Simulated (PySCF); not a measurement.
From one molecule to another.

First species: Chloropyrazine, C4H3ClN2.
SMILES: `Clc1cnccn1`

Second species: C₂H₈O₂Si.
SMILES: `CO[SiH2]OC`

Levels: B3LYP/def2-SVPD for dipole moment, HOMO energy, LUMO energy, HOMO–LUMO gap, static isotropic polarisability and electronic spatial extent ⟨r²⟩ about the centre of nuclear charge; TDDFT B3LYP/def2-SVPD for lowest singlet excitation; TDA B3LYP/def2-SVPD for lowest triplet excitation (Tamm–Dancoff); GFN2-xTB for rotational constant A and rotational constant C. Geometries: GFN2-xTB. Each species is one conformer at its optimised geometry, gas phase, non-relativistic unless stated; the electronic structure was computed with PySCF and density fitting.

Dipoles, sizes and rotational constants follow the conformer. The torsions of the flexible species, by atom-mapped SMILES:
- `[CH3:1][O:2][SiH2:3][O:4][CH3:5]`: C1–O2–Si3–O4 -176°, O2–Si3–O4–C5 -53°

Values for the first species:

| Item | Value |
| --- | --- |
| Dipole moment | 1.43 D |
| HOMO energy | -7.55 eV |
| LUMO energy | -2.09 eV |
| HOMO–LUMO gap | 5.46 eV |
| Lowest singlet excitation | 4.12 eV |
| Lowest triplet excitation (Tamm–Dancoff) | 3.46 eV |
| Static isotropic polarisability | 72.7 au |
| Electronic spatial extent ⟨r²⟩ about the centre of nuclear charge | 823 bohr² |
| Rotational constant A | 6.151 GHz |
| Rotational constant C | 1.318 GHz |

**Question.** Estimate the same properties for the second species, and the change in each.

**Answer.** 
| property | first | second | second less first |
| --- | --- | --- | --- |
| dipole moment | 1.43 D | 1.40 D | -0.03 D |
| HOMO energy | -7.55 eV | -7.83 eV | -0.28 eV |
| LUMO energy | -2.09 eV | 0.25 eV | +2.34 eV |
| HOMO–LUMO gap | 5.46 eV | 8.08 eV | +2.62 eV |
| lowest singlet excitation | 4.12 eV | 7.04 eV | +2.92 eV |
| lowest triplet excitation (Tamm–Dancoff) | 3.46 eV | 6.80 eV | +3.34 eV |
| static isotropic polarisability | 72.7 au | 58.9 au | -13.8 au |
| electronic spatial extent ⟨r²⟩ about the centre of nuclear charge | 823 bohr² | 678 bohr² | -145 bohr² |
| rotational constant A | 6.151 GHz | 9.462 GHz | +3.311 GHz |
| rotational constant C | 1.318 GHz | 1.908 GHz | +0.590 GHz |

On the first: The vertical singlet–triplet gap S1 − T1 is 0.66 eV (TDDFT singlet less Tamm–Dancoff triplet; S1: HOMO→LUMO, weight 1.00; T1: HOMO→LUMO, weight 0.98). The polarisability is 10.77 Å³ as a volume (1 au = 0.148185 Å³), or 1.25 au for each of the 58 electrons.

On the second: In atomic units the dipole is 0.55 e·bohr (1 au = 2.5417 D).

Time and hardware: of two timed runs behind this (TDDFT B3LYP/def2-SVPD; inputs of 10 to 13 atoms), the shorter took 17 s of wall time and the longer 20 s, on one thread (processor not recorded).
